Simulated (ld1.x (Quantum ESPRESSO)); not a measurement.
**vanadium: excitation energies, all-electron against TM**

V (Z = 23), norm-conserving Troullier–Martins (Kleinman–Bylander form), made with ld1.x (Quantum ESPRESSO) 7.5 (LDA (PZ), scalar-relativistic). Core [Ar], reference 3d3 4s1 4p0 (charge +1). Waves: 4p (bound, empty): rc 3.10 bohr; 3d (bound): rc 2.15 bohr; 4s (bound): rc 2.50 bohr. Local part: the s channel. Core correction: none.

Energies are relative to the spin-unpolarised reference configuration 3d3 4s1 4p0; without spin polarisation the order of configurations can differ from experiment. Spin-polarised rows fill each open shell by Hund’s rule, majority spin first. Not all tests gave a result: 1 of 9 tests not solved or not reliable.

```csv
valence configuration,charge,ΔE all-electron (eV),error AE − PS (meV)
3d3 4s2 4p0,0,-7.941,+12
3d3 4s0 4p0,+2,14.545,+37
3d2 4s0 4p0,+3,43.704,+30
3d3.5 4s1.5 4p0,0,-7.914,-20
3d3 4s1 4p1,0,-4.533,+2.5
3d2 4s2 4p1,0,-2.031,-86
3d3 4s1 4p0 (spin-polarised),+1,-2.369,+3334
3d3 4s2 4p0 (spin-polarised),0,-9.569,+2929
```

Run time: the calculation behind this took 1.3 s of wall time on one thread (processor not recorded).
